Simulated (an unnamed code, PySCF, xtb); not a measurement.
Reaction 4 R1 + R2 → 2 P1 + 3 P2, each structure at its B3LYP-D3(BJ)/def2-TZVP stationary point, reached from a drawn start (curvature not checked).
R1: H2 (SMILES [H][H]), charge 0, multiplicity 1.
P1, NH3 (SMILES N) (charge 0, multiplicity 1):
```xyz
4

N      0.00000    -0.00002     0.27907
H      0.00000     0.94280    -0.09306
H      0.81651    -0.47144    -0.09305
H     -0.81651    -0.47144    -0.09305
```
P2: SiH4 (SMILES [SiH4]), charge 0, multiplicity 1.
R2, H10N2Si3 (SMILES [SiH3]N[SiH2]N[SiH3]) (charge 0, multiplicity 1):
```csv
atom,x (Å),y (Å),z (Å)
Si,0.1017,-1.0446,0.8620
N,-1.4252,-0.2727,1.0928
Si,-2.1995,0.8198,-0.0040
N,1.2740,0.0831,0.2887
Si,2.1707,0.0846,-1.1925
H,0.4536,-1.6319,2.1774
H,0.0676,-2.1041,-0.1701
H,-1.8955,-0.4598,1.9666
H,-3.6686,0.6285,0.0505
H,-1.6997,0.5307,-1.3669
H,-1.9199,2.2466,0.2979
H,1.4586,0.8637,0.9064
H,3.6003,-0.2664,-0.9987
H,1.5548,-0.9088,-2.0969
H,2.1271,1.4310,-1.8133
```

| level | reaction energy (eV) | minus MP2/CBS(cc-pV(T+d)Z, cc-pV(Q+d)Z) + ΔCCSD(T)/cc-pV(T+d)Z |
|---|---|---|
| GFN1-xTB | -1.030 | -2.458 |
| GFN2-xTB | 0.297 | -1.130 |
| HF/cc-pV(T+d)Z | 0.856 | -0.572 |
| HF/cc-pV(Q+d)Z | 0.850 | -0.578 |
| SVWN5/def2-TZVPP | 1.236 | -0.192 |
| PBE/def2-TZVPP | 0.958 | -0.469 |
| PBE-D3(BJ)/def2-TZVPP | 1.166 | -0.261 |
| PBE-D4/def2-TZVPP | 1.208 | -0.219 |
| BLYP-D3(BJ)/def2-TZVPP | 1.339 | -0.088 |
| revPBE-D3(BJ)/def2-TZVPP | 1.248 | -0.179 |
| revPBE-D4/def2-TZVPP | 1.384 | -0.043 |
| r2SCAN-D3(BJ)/def2-TZVPP | 1.419 | -0.008 |
| r2SCAN-D4/def2-TZVPP | 1.414 | -0.013 |
| B97M-V/def2-TZVPP | 1.194 | -0.234 |
| B3LYP/def2-TZVPP | 0.943 | -0.485 |
| B3LYP-D3(BJ)/def2-TZVPP | 1.328 | -0.100 |
| B3LYP-D4/def2-TZVPP | 1.343 | -0.085 |
| PBE0/def2-TZVPP | 0.975 | -0.452 |
| PBE0-D3(BJ)/def2-TZVPP | 1.179 | -0.248 |
| BHLYP/def2-TZVPP | 0.996 | -0.432 |
| BHLYP-D3(BJ)/def2-TZVPP | 1.325 | -0.103 |
| BHLYP-D4/def2-TZVPP | 1.339 | -0.088 |
| M06-2X/def2-TZVPP | 1.747 | 0.320 |
| CAM-B3LYP-D3(BJ)/def2-TZVPP | 1.266 | -0.162 |
| CAM-B3LYP-D4/def2-TZVPP | 1.281 | -0.147 |
| wB97M-V/def2-TZVPP | 1.352 | -0.076 |
| B2PLYP/def2-TZVPP | 1.191 | -0.236 |
| B2PLYP-D3(BJ)/def2-TZVPP | 1.395 | -0.032 |
| B2PLYP-D4/def2-TZVPP | 1.370 | -0.058 |
| MP2/cc-pV(D+d)Z | 1.114 | -0.313 |
| MP2/cc-pV(T+d)Z | 1.690 | 0.262 |
| MP2/cc-pV(Q+d)Z | 1.716 | 0.288 |
| MP2/CBS(cc-pV(T+d)Z, cc-pV(Q+d)Z) | 1.739 | 0.312 |
| SCS-MP2/cc-pV(D+d)Z | 0.934 | -0.494 |
| SCS-MP2/cc-pV(T+d)Z | 1.503 | 0.075 |
| SCS-MP2/cc-pV(Q+d)Z | 1.524 | 0.097 |
| CCSD/cc-pV(T+d)Z | 1.252 | -0.176 |
| CCSD(T)/cc-pV(D+d)Z | 0.761 | -0.667 |
| CCSD(T)/cc-pV(T+d)Z | 1.378 | -0.049 |
| MP2/CBS(cc-pV(T+d)Z, cc-pV(Q+d)Z) + ΔCCSD(T)/cc-pV(T+d)Z | 1.427 | 0.000 |

 The comparison column counts from a level with limits of its own.

P less R. No zero-point or thermal terms. One arrangement of each flexible species, with no search for the lowest.

Cores are frozen in the correlated methods. CBS: X⁻³ extrapolation of the correlation energy, Hartree–Fock from the larger set.

Run with the unnamed code (Gaussian orbitals); PySCF for M06-2X and the D3/D4 terms; xtb for the GFN methods. Each number belongs to the level named beside it.

The unnamed code is a quantum-chemistry and plane-wave program.
